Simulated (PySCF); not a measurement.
PySCF was given this input:
```python
from pyscf import gto, scf, dft

mol = gto.M(
    atom='''
C     0.000000    0.000000   -0.000000
F     0.761567    0.766691    0.747684
F    -0.749402   -0.756914    0.769615
F    -0.767915    0.750644   -0.757410
F     0.755750   -0.760420   -0.759889
''',
    basis='aug-cc-pvdz',
    charge=0,
    spin=0,
    verbose=4,
)

mf = dft.RKS(mol)
mf.xc = 'r2scan'
mf = mf.density_fit(auxbasis='def2-universal-jkfit')
mf.kernel()
```

**Question.** What does this run give for the number of basis functions, Mulliken (on the basis functions themselves) charges in atom order, HOMO energy, dipole moment, HOMO-LUMO gap, nuclear repulsion energy?

**Answer.** 
```json
{
  "number_of_basis_functions": "115",
  "Mulliken (on the basis functions themselves) charges in atom order": "C1 1.52, F2 -0.38, F3 -0.38, F4 -0.38, F5 -0.38",
  "HOMO energy": "-10.95 eV",
  "dipole_moment": "0.00 D",
  "HOMO-LUMO gap": "11.68 eV",
  "nuclear_repulsion_energy": "206.8295 Eh"
}
```
